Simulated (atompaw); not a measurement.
# What one change does to a pseudopotential (polonium, PAW (atompaw))

atompaw 4.2.0.5 input, output lines left out:

```
Po 84
GGA-PBE loggrid 2001 logderivrange -3 5 201
6 6 5 4 0 0
6 1 4
0 0 0
c
c
c
c
c
v
c
c
c
c
v
c
c
c
c
1
2.15 2.10 1.85 2.10
y
3
n
y
0.3
n
custom polynom vanderbiltortho sinc
2 0 vpsmatchnc
2.15
1.90
2.15
2.15
```

Change: local potential vpsmatchnc scheme with l = 2 at 0 Ry, radius 0.90 bohr.

Cutoffs: the cutoffs (Ry, on a coarse ladder) from which the occupation-weighted sum of valence levels, in a spherical-Bessel basis at the reference potential, stays within 10 and 1 mRy of its value at 400 Ry; they do not see the model core or the augmentation charge, which bear on the density cutoff.

Question: What does the change do?

Answer: The potential gets softer (15 Ry and 30 Ry → 15 Ry and 25 Ry); the bound ghosts move from p, s to d, p, s; the range in which the p phases agree narrows (upper end at the end of the scan → 3.6). A state that the projectors do not describe sees the local part alone, so a deeper or shallower local part can create or remove a ghost.

```csv
quantity,base,changed
"cutoff, loose",15 Ry,15 Ry
"cutoff, tight",30 Ry,25 Ry
loose cutoff by channel (10 mRy a level),"s 10 Ry, p 6 Ry","s 10 Ry, p 15 Ry"
bound ghosts,"p, s","s, p, d"
s: phases at 2.16 bohr within 0.05 rad from the reference energy up to (Ry; the scan ends near 5),to the end of the scan,to the end of the scan
p: phases at 2.16 bohr within 0.05 rad from the reference energy up to (Ry; the scan ends near 5),to the end of the scan,3.6
lowest overlap eigenvalue by channel,"s 0.81, p 0.35","s 0.81, p 0.39"
```

 A true bound ghost makes a file unfit for plane-wave use even where its test errors are small: the radial tests pick states by their node count and pass the ghost by. The cutoffs see the waves, projectors and local potential, not the compensation charge or the core.

Cost: of two timed runs behind this, the shorter needed 0.72 s of wall time and the longer 0.73 s, on one thread (processor not recorded).
